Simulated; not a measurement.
Reactions of C$_{3}$H$_{8}$S (`CCCS`).

Calculated with an electronic-structure code (gas phase, PBE0-D4/def2-TZVP geometries, no zero-point term in ΔE). CCSD(T)/CBS adds triple-zeta CCSD(T) − MP2 to the extrapolated MP2 energy (def2 sets, frozen cores). This one scheme is used for every species. Double bonds are as drawn, so ΔE can hold a change between cis and trans. DFT in def2-TZVPP. B3LYP here is the variant with VWN-RPA as its local correlation; programs differ in this. Elements past krypton have def2 core potentials. For Au, Te outer-core shells are correlated without core-valence functions, which leaves a few kJ/mol of doubt a bond. One conformer a species, not always the lowest.

| reaction | CCSD(T)/CBS(def2) (eV) |
| --- | --- |
| `CCCS` + `C#N` → `CCCC#N` + H₂S | -0.45 |
| `CCCS` + `B/C=C/[SiH3]` → `CB/C=C/[SiH3]` + `CCS` | ? |
| `CCCS` + `FBS` → `CCB(F)S` + CH₃SH | -0.39 |
| `CCCS` + `O=CO` → `O=C(O)CS` + `CC` | -0.17 |
| `CCCS` + `C=C(O)Cl` → `C=C(Cl)OCC` + CH₃SH | ? |
| `CCCS` + H₂Te → `CCC[TeH]` + H₂S | -0.18 |
| `CCCS` + NH₃ → `NCCS` + CH₄ | ? |
| `CCCS` + `[SH][Au]` → `C[S][Au]` + `CCS` | 0.16 |
| `CCCS` + `O[SiH3]` → `[SiH3]OCS` + `CC` | 0.56 |

Fill in the missing values. (Estimate.)

The calculation gave: `CCCS` + `B/C=C/[SiH3]` → `CB/C=C/[SiH3]` + `CCS`: -0.49 eV; `CCCS` + `C=C(O)Cl` → `C=C(Cl)OCC` + CH₃SH: +0.35 eV; `CCCS` + NH₃ → `NCCS` + CH₄: +0.25 eV.

Largest T1 diagnostic: 0.025, for `[SH][Au]`, so its coupled-cluster energy is less sure.

Wall times of runs on species here (3 to 14 atoms): PBE0-D4/def2-TZVPP single point (24 runs), 0.25 to 7 s each on 2 to 4 threads, plus one NVIDIA H100 GPU for one of the runs; PBE0-D4/def2-TZVP vibrational analysis (20 runs), 1.5 s to 3.2 min each on 2 to 4 threads. They ran on various AMD EPYC, Arm Neoverse and Intel Xeon processors (where recorded). Some hosts and some GPUs were shared, so the times are rough. The program was a development build.
